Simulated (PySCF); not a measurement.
Species: C8H8S2.
SMILES with atom numbers: `[CH:1]#[C:2][C@@:3]12[CH2:4][C@H:5]3[C@@H:6]([C@@H:7]1[SH:8])[C@@:9]23[SH:10]`

Geometry (GFN2-xTB, Å), atoms numbered from 1 in this order:
```xyz
18
C8H8S2 angstrom
C     -2.776   -1.174   -0.715
C     -1.730   -0.817   -0.253
C     -0.475   -0.353    0.233
C     -0.186   -0.175    1.739
C      0.806    0.890    1.318
C      1.472    0.398    0.038
C      0.858   -0.940   -0.292
S      0.835   -1.301   -2.086
C      0.133    1.085   -0.007
S     -0.463    2.527   -0.827
H     -3.694   -1.503   -1.100
H     -1.035    0.242    2.275
H      0.197   -1.051    2.263
H      1.263    1.636    1.944
H      2.429    0.765   -0.292
H      1.228   -1.832    0.216
H      1.697   -0.349   -2.438
H     -0.567    1.958   -2.028
```

NICS = −σ at a ghost point: NICS(0) at the centroid of the ring atoms, NICS(1) 1 Å to either side along the normal of their mean plane, zz for the tensor component along that normal. Level: GIAO PBE0/pcSseg-1 (PySCF, non-relativistic, gas phase) on the GFN2-xTB geometry, one conformer.

Ring bond lengths (Å), with Mayer bond orders in brackets: C3–C4 1.544 (0.98), C4–C5 1.515 (0.96), C5–C9 1.498 (0.86), C9–C3 1.580 (0.81); C3–C7 1.549 (0.89), C7–C6 1.509 (0.92), C6–C9 1.506 (0.83), C9–C3 1.580 (0.81); C5–C6 1.524 (0.91), C6–C9 1.506 (0.83), C9–C5 1.498 (0.86).

Problem. Give the NICS values of each ring in ppm.

Solution. 
```tsv
ring	type	NICS(0)	NICS(1), two faces	NICS(1)zz, two faces	rms pucker (Å)	centre to ring atoms, mean (Å)
C3–C4–C5–C9	4-membered carbocycle; formal bonds all single	-8.5	-11.7 / -0.8	-8.2 / 3.5	0.14	1.08
C3–C7–C6–C9	4-membered carbocycle; formal bonds all single	-10.1	-1.7 / -10.9	2.4 / -8.5	0.14	1.08
C5–C6–C9	3-membered carbocycle; formal bonds all single	-39.0	-8.9 / -9.5	-28.1 / -24.5	0.00	0.87
```

Problem. What can be read from them?

Solution. 
- C3–C4–C5–C9: mean NICS(1)zz -2.3 ppm, near zero. C3, C4, C5, C9 have four or more neighbours; no verdict on aromaticity is drawn. The two faces differ by 11.7 ppm, so no symmetry operation interchanges them.
- C3–C7–C6–C9: mean NICS(1)zz -3.1 ppm, shielded. C3, C6, C7, C9 have four or more neighbours, and the NICS criterion for π rings isn't applied. The two faces differ by 10.9 ppm, so no symmetry operation interchanges them.
- C5–C6–C9: mean NICS(1)zz -26.3 ppm, shielded. C5, C6, C9 have four or more neighbours; no verdict on aromaticity is drawn. The two faces differ by 3.6 ppm, so no symmetry operation interchanges them. NICS(0) lies 30 ppm below the mean NICS(1).

Problem. At the first NICS(1) probe listed for ring C3–C7–C6–C9, 1 Å off the ring, how large is the induced field along the normal in 9.4 T applied along it?

Solution. NICSzz × B0 = 2.4 ppm × 9.4 T = 23 μT, along the applied field.

Problem. Give the inner angles of the rings and the Hirshfeld charges of the ring atoms.

Solution. 
- C3–C4–C5–C9: C3 88.3° (+0.020 e), C4 86.1° (-0.064 e), C5 92.5° (-0.037 e), C9 85.4° (-0.017 e); sum 352.4° against 360° for a flat convex ring.
- C3–C7–C6–C9: C3 87.8° (+0.020 e), C7 86.6° (-0.028 e), C6 92.1° (-0.054 e), C9 85.6° (-0.017 e); sum 352.0° against 360° for a flat convex ring.
- C5–C6–C9: C5 59.7° (-0.037 e), C6 59.3° (-0.054 e), C9 61.0° (-0.017 e); sum 180.0° against 180° for a flat convex ring.

Problem. What are the shieldings of the ring atoms and their hydrogens in the same run (means over atoms taken as equivalent)?

Solution. 
```json
{"atoms": "C3", "environment": "sp3 carbon at a ring junction", "σ isotropic (ppm)": "137.7", "principal values of the symmetric part, first atom (ppm)": "117.2, 137.0, 159.0"}
{"atoms": "C4", "environment": "four-membered-ring carbon", "σ isotropic (ppm)": "146.1", "principal values of the symmetric part, first atom (ppm)": "130.2, 146.6, 161.6"}
{"atoms": "C5", "environment": "sp3 carbon at a ring junction", "σ isotropic (ppm)": "159.9", "principal values of the symmetric part, first atom (ppm)": "135.4, 150.6, 193.7"}
{"atoms": "C6", "environment": "sp3 carbon at a ring junction", "σ isotropic (ppm)": "150.4", "principal values of the symmetric part, first atom (ppm)": "115.0, 139.9, 196.4"}
{"atoms": "C7", "environment": "sp3 carbon bound to sulfur", "σ isotropic (ppm)": "132.7", "principal values of the symmetric part, first atom (ppm)": "114.4, 141.5, 142.1"}
{"atoms": "C9", "environment": "sp3 carbon bound to sulfur", "σ isotropic (ppm)": "132.6", "principal values of the symmetric part, first atom (ppm)": "96.3, 111.6, 189.8"}
{"atoms": "H12", "environment": "methylene hydrogen", "σ isotropic (ppm)": "29.02", "principal values of the symmetric part, first atom (ppm)": "26.2, 26.8, 34.1"}
{"atoms": "H13", "environment": "methylene hydrogen", "σ isotropic (ppm)": "29.81", "principal values of the symmetric part, first atom (ppm)": "25.5, 26.4, 37.6"}
{"atoms": "H14", "environment": "methine hydrogen", "σ isotropic (ppm)": "29.84", "principal values of the symmetric part, first atom (ppm)": "24.9, 25.9, 38.8"}
{"atoms": "H15", "environment": "methine hydrogen", "σ isotropic (ppm)": "30.35", "principal values of the symmetric part, first atom (ppm)": "25.1, 27.6, 38.3"}
{"atoms": "H16", "environment": "methine hydrogen", "σ isotropic (ppm)": "28.31", "principal values of the symmetric part, first atom (ppm)": "20.8, 29.1, 35.0"}
```

Time and hardware: the PBE0/pcSseg-1 NMR shielding run behind this (18 atoms in its input) took 57 s (wall time) on one thread of Arm Neoverse V1, with a peak memory of 1.1 GiB. The machine was shared with other jobs.
